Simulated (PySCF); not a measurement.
C5H11NO.
Bonds: C1–N2, N2–C3, C3–C4, C4–O5, O5–C6, C6–C7, N2–C7. Hydrogens: H8, H9, H10 on C1; H11, H12 on C3; H13, H14 on C4; H15, H16 on C6; H17, H18 on C7.

The closed-shell ground state was solved at several levels (PySCF, density fitting, gas phase, non-relativistic). Isolated species at its PBE0-D3(BJ)/def2-SVP geometry (one conformer only).

```
          level  basis functions  HOMO (eV)  LUMO (eV)  gap (eV)  dipole (D)
B3LYP/def2-TZVP              283      -6.10       0.95      7.05        1.24
  B3LYP/6-31G-J              128      -5.73       2.30      8.03        1.58
   B3LYP/6-31G*              120      -5.80       2.42      8.22        1.22
```

Task: What might B3LYP/pcJ-0 (124 basis functions) give for the same quantities?

Result: HOMO -5.77 eV, LUMO 2.75 eV, gap 8.52 eV, dipole 1.52 D.

Task: Over all these levels, which gives the widest orbital gap and which the narrowest?

Result: B3LYP/pcJ-0 has the widest, 8.52 eV, and B3LYP/def2-TZVP the narrowest, 7.05 eV. From the narrowest to the widest the HOMO moves by +0.33 eV and the LUMO by +1.80 eV.

Task: How much does the basis alone move the frontier levels among the 4 B3LYP rows (the withheld one included)?

Result: The HOMO by 0.37 eV and the LUMO by 1.80 eV. By rising basis size (HOMO, LUMO in eV): 6-31G* -5.80, 2.42; pcJ-0 -5.77, 2.75; 6-31G-J -5.73, 2.30; def2-TZVP -6.10, 0.95.

Task: How far do the dipole and the HOMO energy spread over the levels?

Result: The dipole runs from 1.22 to 1.58 D (mean 1.39 D) and the HOMO from -6.10 to -5.73 eV.

Wall time of the runs with 18 atoms in the input: B3LYP/6-31G* indirect spin-spin coupling, 17 s; B3LYP/pcJ-0 indirect spin-spin coupling, 19 s; B3LYP/6-31G-J indirect spin-spin coupling, 21 s; B3LYP/def2-TZVP indirect spin-spin coupling, 66 s. They ran on one thread of Intel Xeon Platinum 8488C. The times give a sense of scale, and aren't a controlled comparison. The hosts were shared with other jobs, which can slow a run.
